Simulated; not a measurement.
**A barrier at the coupled-cluster level**

Start structure (ZnAsH5O, singlet), relaxed at PBE0-D4/def2-TZVP:

```xyz
8
angstrom
Zn -0.6490 -1.2878 -0.9015
H 0.0535 -2.2487 -1.8593
O -1.7720 -0.3381 0.1479
H 2.5301 1.0764 0.2841
As 1.0697 0.6639 0.2903
H -2.6933 -0.6009 0.1499
H 0.5312 2.0617 0.0943
H 0.9299 0.6735 1.7945
```

The step: ZnH₂O ([OH][ZnH]) + AsH₃ → ZnAsH₃O ([OH][Zn][AsH2]) + H₂; bonds formed: H2–H4; dative contacts that become bonds: Zn1–As5; bonds broken: Zn1–H2, H4–As5. Computed with an electronic-structure code (basis: def2-TZVPP and def2-QZVPP); correlated methods freeze the cores. The 3s and 3p shells of Cu and Zn are frozen; filled d shells are correlated. The def2 sets are not built for correlating such inner shells, so the correlated values are less sure here. Extrapolation: Hartree–Fock as exp(−7.88 √X), correlation as X^−2.97. Energies below are by CCSD(T) at an estimated basis limit (MP2 extrapolated from triple and quadruple zeta, plus CCSD(T) − MP2 in triple zeta).

Question: What are the electronic barrier and the energy of the step, from the start structure to the end structure? (Judge from chemistry; the value comes from the calculation.)

Answer: The calculation gives: Barrier 1.765 eV; step energy -0.380 eV (downhill); reverse barrier, their difference, 2.146 eV. Barrier and step energy count from the start structure, the reverse barrier from the end structure.

The saddle point: One imaginary mode of 1322i cm⁻¹.
```
   pair  start (Å)  saddle (Å)  end (Å)
Zn1–As5       2.86        2.53     2.36
  H2–H4       4.67        1.13     0.75
 Zn1–H2       1.53        1.77     2.79
 H4–As5       1.52        1.71     4.07
```

Zero-point energy (harmonic, PBE0-D4): ZPE is 1.166 eV at the start and 1.081 eV at the saddle, so the barrier goes from 1.765 to 1.681 eV.

T1 diagnostic: at most 0.016.

Labels in which every atom is bracketed show which atoms are joined, not bond orders.

For scale, one of the runs: CCSD(T)/def2-TZVPP, 213 basis functions, launched by `dft run in.yaml --threads 8 --pin off --events-out ev --progress --plain --max-ram 19148MiB`. The run took 66 s on 8 CPU threads of an Arm Neoverse V1 (shared host), with 3.1 GiB of host memory at its peak.
